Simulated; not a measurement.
Job for Al2(mu-OMe)2(F)4 (C2H6Al2F4O2), SMILES C[O][Al]([F])[F].C[O][Al]([F])[F] (of the two monomers; the molecule is their bridged dimer), neutral, multiplicity 1, PBE/def2-SVPD. Coordinates come from a B3LYP-D3(BJ)/def2-SVP optimisation. The isomer is the one that the SMILES or the coordinates give; other isomers of the formula were not compared. One conformer was computed; it need not be the lowest.

Input:
```yaml
crystal:
  periodic: [false, false, false]
  atoms:
    - {symbol: Al, position_ang: [0.00000000, -0.00000000, 1.37994436]}
    - {symbol: Al, position_ang: [-0.00000000, 0.00000000, -1.37994436]}
    - {symbol: O, position_ang: [-0.39885452, -1.13876947, 0.00000000]}
    - {symbol: C, position_ang: [-0.42195374, -2.57233355, 0.00000001]}
    - {symbol: H, position_ang: [0.09851598, -2.94472368, 0.89402702]}
    - {symbol: H, position_ang: [-1.46328417, -2.92548931, 0.00000000]}
    - {symbol: H, position_ang: [0.09851598, -2.94472369, -0.89402702]}
    - {symbol: F, position_ang: [1.28739134, -0.59753388, 2.24623387]}
    - {symbol: F, position_ang: [-1.28739134, 0.59753388, 2.24623388]}
    - {symbol: O, position_ang: [0.39885452, 1.13876947, -0.00000000]}
    - {symbol: C, position_ang: [0.42195374, 2.57233355, -0.00000001]}
    - {symbol: H, position_ang: [-0.09851598, 2.94472368, -0.89402702]}
    - {symbol: H, position_ang: [-0.09851598, 2.94472369, 0.89402702]}
    - {symbol: H, position_ang: [1.46328417, 2.92548931, -0.00000000]}
    - {symbol: F, position_ang: [1.28739134, -0.59753388, -2.24623388]}
    - {symbol: F, position_ang: [-1.28739134, 0.59753388, -2.24623387]}
basis:
  gaussian:
    orbitals: def2-SVPD
hamiltonian:
  xc: {name: PBE}
```

Output:

```
WARN dft: RAYON_NUM_THREADS=2 ignored (pool sized by the plan → 2); use --threads N
Functional definition: PBE
integrals: 0.38 GiB planned
2290 factors; their error is unknown
mean field: 2.08 GiB planned
mean field evaluation 1: about -30280.1388 eV, gradient 1.1e2 eV
mean field evaluation 2: about -30226.4872 eV, gradient 2.1e2 eV
mean field evaluation 4: about -30299.3567 eV, gradient 8.9e0 eV
mean field evaluation 8: about -30299.5235 eV, gradient 1.5e-1 eV
mean field evaluation 16: about -30299.3956 eV, gradient 3.0e-4 eV
mean field -30299.39560379 eV, -1113.4822507714 hartree, gradient 1.8e-5 eV, S^2 0.000000; 0 other end points of the search recorded, 0 dependent functions left out
reference -30299.39566482 eV, -1113.4822530143 hartree; 48, 48 occupied and 226, 226 virtual orbitals, 2290 factors
Total energy: -30299.39566482 eV, -1113.4822530143 hartree
```

The calculation finished and met its thresholds.
